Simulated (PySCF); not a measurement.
OS, triplet, geometry from GFN2-xTB.

Input for PySCF:
```python
from pyscf import gto, scf, dft

mol = gto.M(
    atom='''
O    -0.00000000   -0.00000000   -0.97800273
S     0.00000000    0.00000000    0.48900137
''',
    basis='def2-svp',
    spin=2,
    verbose=3,
)

mf = dft.UKS(mol)
mf.xc = 'pbe0'
mf.kernel()
mf.analyze()
```

### Question
What does this run give for the dipole moment, HOMO energy, nuclear repulsion energy, <S^2>?

### Answer

```
Property                       Value
------------------------  ----------
dipole moment                 1.62 D
HOMO energy                 -7.33 eV
nuclear repulsion energy  46.1721 Eh
<S^2>                          2.007
```

These values belong to the state on which the SCF converged, which isn't shown to be the lowest.
